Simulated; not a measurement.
Total energies of Ti(OtBu)F3 (C4H9F3OTi) from the program at PBE-D4/def2-SVP, gas phase (1 Eh = 27.2114 eV = 2625.5 kJ/mol). The reference geometry is relaxed at r2SCAN-D4/def2-SVP.

| state | geometry | energy (Eh) |
| --- | --- | --- |
| charge 0 singlet | reference | -1381.07535 |
| charge -1 doublet | reference | -1381.05462 |
| free Ti atom (triplet) | – | -848.99121 |
| free O atom (triplet) | – | -74.91467 |
| free C atom (triplet) | – | -37.75124 |
| free H atom (doublet) | – | -0.49863 |
| free F atom (doublet) | – | -99.53976 |

(1) Work out the vertical electron affinity, to the doublet.

(2) What is the binding energy per atom against free atoms?

(1) E(charge 0 singlet) − E(charge -1 doublet) = -1381.07535 − (-1381.05462) = -0.02073 Eh = -0.56 eV; negative, so the extra electron isn't bound. The basis lacks diffuse functions, which makes affinities too small.

(2) Atoms: 1 × (-848.99121) + 1 × (-74.91467) + 4 × (-37.75124) + 9 × (-0.49863) + 3 × (-99.53976) = -1378.01779 Eh. Binding: -1378.01779 − (-1381.07535) = 3.05756 Eh = 83.20 eV, or 4.62 eV for each of 18 atoms (no zero-point energy, no counterpoise term).

At PBE-D4/def2-SVP the highest occupied level of the charge -1 doublet lies above zero (up to 2.88 eV). By energy differences it is unbound by 0.56 eV (vertical, against the charge 0 singlet, at PBE-D4/def2-SVP) and held by the finite basis.

Run times: of two timed runs behind this (PBE-D4/def2-SVP single point; inputs of 18 atoms), the shorter needed 3.7 s of wall time and the longer 18 s, on 4 threads of Arm Neoverse V1. Launch command: `dft run in.yaml --threads 4 --pin off --events-out ev --progress --plain --max-ram 4787MiB`. The hosts were shared, so the times are rough. The program was a development build.
